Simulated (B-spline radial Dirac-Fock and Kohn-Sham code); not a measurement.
# Form factor and incoherent scattering function of Fr⁴³⁺

System: the Fr⁴³⁺ ion in the configuration [Kr] 4d8.

The run's input, task.json:

```json
{"items": [{
  "Z": 87,
  "q": 43,
  "cfg": [[1, 0, 2], [2, 0, 2], [2, 1, 6], [3, 0, 2], [3, 1, 6], [3, 2, 10], [4, 0, 2], [4, 1, 6], [4, 2, 8]],
  "A": 223,
  "rrms": 5.6951,
  "do": ["scatter"],
  "s": [0.0, 0.04, 0.05, 0.06, 0.07, 0.09, 0.12, 0.15, 0.18, 0.23, 0.29, 0.37, 0.46, 0.58, 0.73, 0.92, 1.17, 1.47, 1.85, 2.33, 2.94, 3.7, 4.67],
  "pz": [0, 0.1, 0.14, 0.21, 0.3, 0.44, 0.63, 0.92, 1.3, 1.9, 2.8, 4.0, 5.8, 8.4, 12.0, 18.0, 26.0, 37.0, 54.0, 77.0, 110.0],
  "hv_scatter": [2000, 5000, 8047.8, 17479.3, 30000, 50000, 200000, 500000]
}]}
```

Run with: `python xray_run.py task.json out`

Model: configuration-average Dirac-Fock orbitals. Program: a radial B-spline solver. f₀ is the Fourier transform of the spherical electron density, S the Waller-Hartree incoherent function, and s = sin θ/λ.

```
s (Å⁻¹)      f₀       S
      0  44.000   0.000
   0.04  43.969   0.026
   0.05  43.952   0.040
   0.06  43.930   0.058
   0.07  43.905   0.079
   0.09  43.844   0.130
   0.12  43.723   0.230
   0.15  43.568   0.358
   0.18  43.380   0.513
   0.23  42.996   0.828
   0.29  42.421   1.294
   0.37  41.476   2.047
   0.46  40.198   3.041
   0.58  38.207   4.541
   0.73  35.403   6.563
   0.92  31.647   9.156
   1.17  26.910  12.379
   1.47  22.193  15.856
   1.85  18.034  19.695
   2.33  14.821  23.625
   2.94  11.953  27.275
    3.7   8.916  30.548
   4.67   6.307  33.629
```

f₀ starts at the number of electrons, 44, and has fallen to half at s ≈ 1.49 Å⁻¹. The sum of ⟨r²⟩ over the electrons is 2.625 bohr².

Values without a named source are computed, but for edge energies of neutral atoms, which are taken from tables.
